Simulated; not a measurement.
The numbers below are computed, except where a source is named.
All-electron atom: Xe V in [Kr] 4d10 5s2 5p1.5 6p0.5 (fractional occupations, a model configuration).

Level of theory: scalar-relativistic Kohn-Sham, LDA (Slater exchange, VWN5 correlation), spin-polarised, spherical densities, finite nucleus; open shells are filled with parallel spins first (spin-orbit coupling, left out, can overturn this in heavy ions); Fermi nuclear charge, rms radius 4.7859 fm (a radial shooting solver on a logarithmic mesh with Libxc functionals).

Energy parts (hartree):
part                        energy
total                  -7436.63198
kinetic                 7818.16154
electron-nucleus      -17913.50629
Hartree                 2837.68634
exchange-correlation    -178.97357

Orbitals (lengths in bohr, moments of r in powers of bohr):
| orbital | occ. | eigenvalue (hartree) | <r> |
|---|---|---|---|
| 1s up | 1 | -1263.600 | 0.02668 |
| 1s down | 1 | -1263.597 | 0.02668 |
| 2s up | 1 | -198.2743 | 0.1147 |
| 2s down | 1 | -198.2723 | 0.1147 |
| 2p up | 3 | -178.2130 | 0.1003 |
| 2p down | 3 | -178.2101 | 0.1003 |
| 3s up | 1 | -42.01673 | 0.3068 |
| 3s down | 1 | -42.01347 | 0.3068 |
| 3p up | 3 | -35.53484 | 0.3047 |
| 3p down | 3 | -35.53130 | 0.3047 |
| 3d up | 5 | -25.89128 | 0.2810 |
| 3d down | 5 | -25.88795 | 0.2810 |
| 4s up | 1 | -9.07802 | 0.7161 |
| 4s down | 1 | -9.07098 | 0.7159 |
| 4p up | 3 | -7.01881 | 0.7637 |
| 4p down | 3 | -7.01091 | 0.7631 |
| 4d up | 5 | -4.01129 | 0.8704 |
| 4d down | 5 | -3.99941 | 0.8677 |
| 5s up | 1 | -2.39174 | 1.694 |
| 5s down | 1 | -2.33778 | 1.689 |
| 5p up | 1.5 | -1.87008 | 1.913 |
| 5p down | 0 | -1.81311 | 1.913 |
| 6p up | 0.5 | -0.84653 | 3.875 |
| 6p down | 0 | -0.81490 | 3.937 |

The highest occupied level is 6p up at -23.035 eV. The configuration is held as typed, so some empty levels lie below it. The density falls to 0.001 e/bohr^3 at r = 4.06 bohr. Spin moment in Bohr magnetons: 2. Summed over all electrons, <r^2> = 36.72 bohr^2, which gives a Langevin (diamagnetic) susceptibility term of -29.1 x 10^-6 cm^3/mol. The electron density at the nucleus is 2.795e+05 e/bohr^3 (large components only). The spin density at the nucleus is -2.111 e/bohr^3 (1s -0.354, 2s 0.073, 3s -0.005, 4s -0.095, 5s -1.730).

The calculation behind this took 0.28 s on one thread (processor not recorded).
